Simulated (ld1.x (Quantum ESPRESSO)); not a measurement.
**Scattering properties, TM potential for Ce (Z = 58)**

| Item | Value |
| --- | --- |
| Element | cerium (Ce) |
| Generator | ld1.x (Quantum ESPRESSO) 7.5 |
| Type | norm-conserving Troullier–Martins (Kleinman–Bylander form) |
| Functional | PBE |
| Relativity | fully relativistic |
| Frozen core | [Kr] 4d10 4f1 |
| Valence charge | 11 |
| Reference configuration | 5s2 5p6 5d1 6s2 6p0 |
| Partial waves | 5p (bound): rc 1.85 bohr; 5d (bound): rc 3.90 bohr; 5s (bound): rc 1.65 bohr |
| Local potential | the s channel |
| Core correction | a·sin(br)/r model core, default radius (core density twice the valence density) |

Open shells are filled in proportion to 2j + 1 (rel_dist='average').

Occupied shells without a wave of their own: 6s. They enter only through the test configuration that unscreens the potential, and ld1.x also counts them in the model core charge.

The phase is arctan(r·u′/u) with u = r·R(r), unwrapped; energies in Ry, scanned from -5 to 5 Ry. A pole is an energy at which the radial function vanishes at the test radius. The pseudo phase is shifted by a multiple of π to meet the all-electron one at the reference energy, and phase errors are pseudo minus all-electron; the curves can meet again beyond the range given. Levels narrower than the energy grid can be missing from the lists of poles.

```tsv
channel	radius (bohr)	reference energy (Ry)	poles, all-electron	poles, pseudo	unbroken range about the reference energy with phases within 0.05 rad	phase error 1 Ry above the reference energy (rad)
s	4.25	-2.98	-2.97, 0.47, 3.94	-2.97, 0.45, 3.75	below 1.5	-0.000
p1/2	4.25	-1.85	-1.83, 1.03, 4.64	-1.83, 1.02, 4.61	below 2.4	-0.000
p3/2	4.25	-1.65	-1.63, 1.15, 4.84	-1.63, 1.13, 4.69	below 2.4	-0.000
d3/2	4.25	-0.23	-0.06, 2.33	-0.06, 2.40	below 0.8	+0.029
d5/2	4.25	-0.22	-0.03, 2.37	-0.03, 2.42	below 0.9	+0.024
```

A Bessel basis up to 400 Ry misses an occupied level by 0.04 Ry, so cutoffs and ghosts were not judged. ld1.x takes every shell without a wave as core, so the model core holds the 6s electrons as well and exchange and correlation see them twice. This cancels in the reference configuration, but the file is broken for other ones, and its errors say nothing about a proper core correction.

Phases in the p3/2 channel:

```
E (Ry)  all-electron  pseudo
 -5.00         1.461   1.461
 -4.74         1.458   1.458
 -4.48         1.454   1.454
 -4.22         1.450   1.450
 -3.96         1.446   1.446
 -3.70         1.441   1.441
 -3.44         1.436   1.436
 -3.18         1.429   1.429
 -2.92         1.422   1.422
 -2.66         1.413   1.413
 -2.40         1.402   1.402
 -2.14         1.387   1.387
 -1.88         1.360   1.360
 -1.62        -1.625  -1.625
 -1.36        -1.776  -1.776
 -1.10        -1.815  -1.816
 -0.84        -1.865  -1.866
 -0.58        -1.947  -1.947
 -0.32        -2.117  -2.119
 -0.06        -2.646  -2.657
  0.20        -3.905  -3.921
  0.46        -4.416  -4.423
  0.72        -4.586  -4.590
  0.98        -4.672  -4.676
  1.24        -4.730  -4.734
  1.50        -4.779  -4.784
  1.76        -4.829  -4.837
  2.02        -4.893  -4.907
  2.28        -4.999  -5.030
  2.54        -5.253  -5.368
  2.80        -6.269  -6.663
  3.06        -7.329  -7.434
  3.32        -7.592  -7.631
  3.58        -7.694  -7.717
  3.84        -7.751  -7.766
  4.10        -7.788  -7.800
  4.36        -7.815  -7.826
  4.62        -7.837  -7.848
  4.88        -7.857  -7.868
```

The calculation behind this took 2.5 s on one thread (processor not recorded).
